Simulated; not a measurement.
Al(OH)3(NH3) (AlH6NO3), SMILES N.[OH][Al]([OH])[OH] (of its parts, which are bonded in the computed structure), neutral, multiplicity 1.

Geometry: PBE-D3(BJ)/def2-SVP. One conformer was computed; it need not be the lowest.

Two levels are set side by side: PBE/def2-SVPD and CAM-B3LYP/def2-SVPD. Energy differences of separate SCF runs at the same geometry; the states with an electron removed or added have multiplicity 2 and 2. Differences are taken from unrounded values.

| quantity | PBE |
|---|---|
| vertical ionisation energy (eV) | 9.33 |
| vertical singlet–triplet gap (eV) | 5.47 |

Problem. These are the PBE values. What does CAM-B3LYP give? (Estimate from the structure and the level; the computed values follow.)

Solution. 
```json
[
 {"quantity": "vertical ionisation energy (eV)", "CAM-B3LYP": "10.41", "PBE minus CAM-B3LYP": "-1.08"},
 {"quantity": "vertical singlet–triplet gap (eV)", "CAM-B3LYP": "6.83", "PBE minus CAM-B3LYP": "-1.36"}
]
```
